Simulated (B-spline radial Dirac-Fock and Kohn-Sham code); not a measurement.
Magnetic form factor of the 5f shell of Es³⁺

System: the Es³⁺ ion, configuration 1s2 2s2 2p6 3s2 3p6 3d10 4s2 4p6 4d10 4f14 5s2 5p6 5d10 5f8 6s2 6p6 6d2 (not the ground configuration).

Model: Dirac-Fock densities. Program: a radial B-spline solver. ⟨j_K⟩ is the integral of the 5f radial density with the spherical Bessel function j_K(4πsr), s = sin θ/λ.

```csv
s (Å⁻¹),⟨j0⟩,⟨j2⟩,⟨j4⟩,⟨j6⟩
0,1.0000,0.0000,0.0000,0.0000
0.04,0.9855,0.0058,0.0000,0.0000
0.05,0.9774,0.0090,0.0000,0.0000
0.06,0.9676,0.0129,0.0001,0.0000
0.07,0.9562,0.0173,0.0001,0.0000
0.09,0.9287,0.0280,0.0004,0.0000
0.12,0.8771,0.0477,0.0011,0.0000
0.15,0.8153,0.0704,0.0025,0.0001
0.18,0.7459,0.0948,0.0048,0.0002
0.23,0.6212,0.1353,0.0111,0.0007
0.29,0.4707,0.1771,0.0228,0.0021
0.36,0.3126,0.2092,0.0410,0.0056
0.45,0.1556,0.2207,0.0669,0.0133
0.57,0.0317,0.1948,0.0960,0.0282
0.71,-0.0206,0.1365,0.1121,0.0472
0.89,-0.0159,0.0640,0.1046,0.0650
1.12,0.0139,0.0105,0.0711,0.0699
1.4,0.0295,-0.0049,0.0303,0.0554
```

Radial moments of the shell: ⟨r²⟩ = 1.243, ⟨r⁴⟩ = 2.844, ⟨r⁶⟩ = 11.32 in powers of bohr.

Values without a named source are computed, but for edge energies of neutral atoms, which are taken from tables.
